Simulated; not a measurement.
`S[SiH2]C1=CC1` and `NC1=CC1` differ in one atom or group.

PBE0-D4/def2-TZVP geometries, multiplicity 1. Each molecule was computed in one conformer, which needn't be the lowest.

```
                                          property  `S[SiH2]C1=CC1`
                 LUMO energy (PBE/def2-TZVPP) / eV            -1.90
                LUMO energy (PBE0/def2-TZVPP) / eV            -0.94
             LUMO energy (ωB97M-V/def2-TZVPP) / eV             1.08
                 HOMO energy (PBE/def2-TZVPP) / eV            -6.18
             HOMO–LUMO gap (B3LYP/def2-TZVPP) / eV             5.97
size of the dipole moment (ωB97M-V/def2-TZVPP) / D             1.62
```

Give the same properties after the change, and the shifts. (An estimate is asked.)

The calculation gave: 
| property | `NC1=CC1` | shift |
| --- | --- | --- |
| LUMO energy (PBE/def2-TZVPP) / eV | 0.14 | 2.04 |
| LUMO energy (PBE0/def2-TZVPP) / eV | 1.01 | 1.95 |
| LUMO energy (ωB97M-V/def2-TZVPP) / eV | 2.40 | 1.32 |
| HOMO energy (PBE/def2-TZVPP) / eV | -4.71 | 1.47 |
| HOMO–LUMO gap (B3LYP/def2-TZVPP) / eV | 6.27 | 0.30 |
| size of the dipole moment (ωB97M-V/def2-TZVPP) / D | 2.03 | 0.41 |

With PBE0 the HOMO rises by 1.49 eV and the LUMO rises by 1.95 eV, so the gap widens by about 0.46 eV. PBE moves the HOMO by 1.47 eV and ωB97M-V by 1.48 eV. Dipoles are sizes alone; their direction can turn.

B3LYP here is the variant with VWN-RPA as its local correlation; programs differ in this.

Positive LUMOs are unbound, so they and the gaps depend on the basis.

Wall-clock times of runs on species here (9 to 11 atoms): PBE0-D4/def2-TZVPP single point (2 runs), 1.1 to 2.3 s each on 2 to 4 threads; wB97M-V/def2-TZVPP single point (2 runs), 3.7 to 9 s each on 2 to 4 threads; B97M-V/def2-TZVPP single point, 7 s on 2 threads; PBE0-D4/def2-TZVP relaxation (2 runs), 14 to 16 s each on 2 to 4 threads; PBE0-D4/def2-TZVP vibrational analysis, 88 s on 2 threads. They ran on AMD EPYC 9R45 or Arm Neoverse V2. The hosts were shared with other jobs. The program was a development build.
